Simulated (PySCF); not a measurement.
## From computed data to an observable: chemical shift, span and skew from a shielding tensor

C5H6O2, SMILES CC(=O)[C@H]1C=CO1. Atoms are numbered in the order given.

```xyz
13

C     -1.4683    -1.1581     0.3049
C     -0.9405     0.2230     0.5582
O     -1.3897     0.9781     1.3846
C      0.2592     0.6699    -0.2602
C      1.5984     0.2341     0.2897
C      1.7146    -0.4861    -0.8364
O      0.5223    -0.1522    -1.4277
H     -0.6502    -1.8935     0.3365
H     -2.2322    -1.4001     1.0537
H     -1.8984    -1.2096    -0.7071
H      0.1549     1.7296    -0.5397
H      2.1675     0.4322     1.1924
H      2.4176    -1.1626    -1.3275
```

Coordinates come from a PBE0-D3(BJ)/def2-SVP optimisation. The structure was generated by enumeration; whether it is a known compound was not checked. The values are those of a single conformer.

GIAO shieldings from PBE/pcSseg-1 (PySCF), non-relativistic, no solvent. The symmetric part of the tensor of C5 has the principal values -18.2, 85.9, 140.5 ppm. The same nucleus in TMS has σ = 182.0 ppm at this level (PySCF, at its B3LYP-D3(BJ)/def2-TZVP geometry).

Task: Work out the isotropic shielding, the ¹³C shift against TMS, the span and the skew.

Result: 
σ(iso) = (σ11 + σ22 + σ33)/3 = 69.4 ppm. δ = σ(ref) − σ(iso) = 182.0 − (69.4) = 112.6 ppm.
Span Ω = σ33 − σ11 = 158.7 ppm. Skew κ = 3(σ(iso) − σ22)/Ω = -0.31. Tumbling in solution averages the tensor to δ; in a static solid the shielding alone would spread this spin-1/2 line over Ω.
